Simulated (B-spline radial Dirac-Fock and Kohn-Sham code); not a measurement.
## Cm⁺: non-radiative channels of the M1 vacancy

System: Cm⁺, 1s2 2s2 2p6 3s2 3p6 3d10 4s2 4p6 4d10 4f14 5s2 5p6 5d10 5f6 6s2 6p6 7s2 7p1 (not the ground configuration).

Calculated with a radial atomic solver, using independent-particle rates on relativistic LDA orbitals of the hole state (multipoles up to L = 3, Coulomb Auger matrix elements, transition energies from Dirac-Fock). Kinetic energies are configuration averages from the vacuum level; the two-hole energies are estimated from single-hole states.

```
transition  kinetic energy (eV)  width (meV)  share (%)
   M1-M2O2                31.86          351        1.8
   M1-M2O3                106.3          402        2.0
   M1-M3N3                212.6          720        3.6
   M1-M2O5                232.8          293        1.5
   M1-M4N1                347.2          543        2.7
   M1-M3N5                554.4          519        2.6
   M1-M5N1                562.5          733        3.7
   M1-M3N6                934.7         4290       21.6
   M1-M3N7                950.3         5130       25.8
   M1-M5N3               1045.7          253        1.3
   M1-M3O1               1055.5          235        1.2
   M1-M3O2               1131.3          245        1.2
   M1-M5N4               1332.8          255        1.3
   M1-M5N5               1389.2          338        1.7
   M1-M5N6               1769.1          254        1.3
   M1-M5N7               1785.6          372        1.9
```

Coster-Kronig rates are the weakest part of this model and often come out 1.5 to 2.5 times too large. The listed channels hold 75 % of the non-radiative rate. Summed by principal shells, of 19.9 eV in all: MMN 74.0 %, MMO 15.1 %, MNN 6.5 %, MNO 1.9 %, MMP 1.9 %, MNP 0.2 %.
